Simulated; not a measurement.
The numbers below are computed, except where a source is named.
Dynamic dipole polarisability and lines of the astatine ion At7+, [Xe] 4f14 5d10. Code: a radial shooting solver on a logarithmic mesh with Libxc functionals. Model: scalar-relativistic Kohn-Sham, LB94 model potential, spin-unpolarised, spherical densities, finite nucleus; Fermi nuclear charge, rms radius of each element as measured or else 0.836 A^(1/3) + 0.57 fm. Time-dependent linear response with the Hartree and adiabatic LDA kernel, continuum included through the Sternheimer equations, no spin-orbit coupling, so fine structure and intercombination lines are absent. Lines are the poles of the dipole polarisability below minus the highest occupied eigenvalue, found on a grid refined at the orbital gaps; the lowest seven at most are given, and weak or close lines can be missed. The first line takes the name of the lowest orbital gap if no other gap lies below it; otherwise a line is named after a gap within 0.6 % of it, if that gap stands alone.

photon energy (eV)  alpha (bohr^3)
0                            1.869
2.198                        1.871
10.990                       1.916
19.782                       2.034
28.574                       2.270
37.365                       2.799
46.157                       5.919
54.949                       1.406
63.741                       3.760
72.533                       14.94
81.325                      -4.133
90.117                     -0.9301
98.909                      -3.196
107.70                       6.594
116.49                      -2.106
125.28                      -1.461

Lines (eV, oscillator strength): 48.701 (25.46 nm, 5d-6p), f = 1.21; 75.014 (16.53 nm, unassigned), f = 6.90; 85.863 (14.44 nm, 5d-7p), f = 0.442; 96.480 (12.85 nm, unassigned), f = 1.83; 102.60 (12.08 nm, 5d-8p), f = 0.0973; 106.97 (11.59 nm, unassigned), f = 0.348; 108.29 (11.45 nm, unassigned), f = 1.61. Higher lines, where found, are left out when the end of the mesh affects them. Those listed give 86 % of the static polarisability (sum of f/w^2). Orbital energy gaps for comparison: 5d-6p 47.471 eV; 5d-5f 65.709 eV; 5d-7p 85.480 eV; 5d-6f 93.306 eV; 5d-8p 102.47 eV.

Timing: the calculation behind this needed 6.3 s of wall time on one thread (processor not recorded).
